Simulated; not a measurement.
A made-up structure of CH4BNS, singlet:

N1  (-0.640, 1.190, -0.439)
B2  (0.386, 0.416, 0.419)
C3  (0.465, -1.347, 0.253)
S4  (-0.586, -2.311, -0.863)
H5  (-1.322, 0.637, -1.154)
H6  (-0.774, 2.307, -0.413)
H7  (1.193, 1.071, 1.265)
H8  (1.277, -1.962, 0.931)
(Å)

It is relaxed with PBE-D4/def2-SVP and then PBE0-D4/def2-TZVP. Atoms count as bonded within 1.22 times the sum of their covalent radii (H–H: 0.88 Å). The end point is not checked to be a true minimum.

(1) Does its bonding change? (Judge from chemistry; the calculation decides.)

## Answers

(1) The calculation gives: No: no bond forms or breaks.

Where it ends: The first stage lowers the energy by 1.87 eV in 7 steps. It ends as CH₄BNS ([NH2][BH][CH][S]):
N1  (-0.571, 1.062, -0.392)
B2  (0.345, 0.372, 0.374)
C3  (0.415, -1.203, 0.226)
S4  (-0.523, -2.063, -0.771)
H5  (-1.180, 0.569, -1.030)
H6  (-0.691, 2.059, -0.368)
H7  (1.065, 0.956, 1.129)
H8  (1.140, -1.752, 0.832)
(Å)

Labels in which every atom is bracketed show which atoms are joined, not bond orders.

For scale, one of the runs: PBE0-D4/def2-TZVP relaxation, 154 basis functions, launched by `dft run in.yaml --threads 2 --pin off --events-out ev --progress --plain --max-ram 4352MiB`. The run took about 23 s on 2 CPU threads of an Arm Neoverse V2 (shared host).
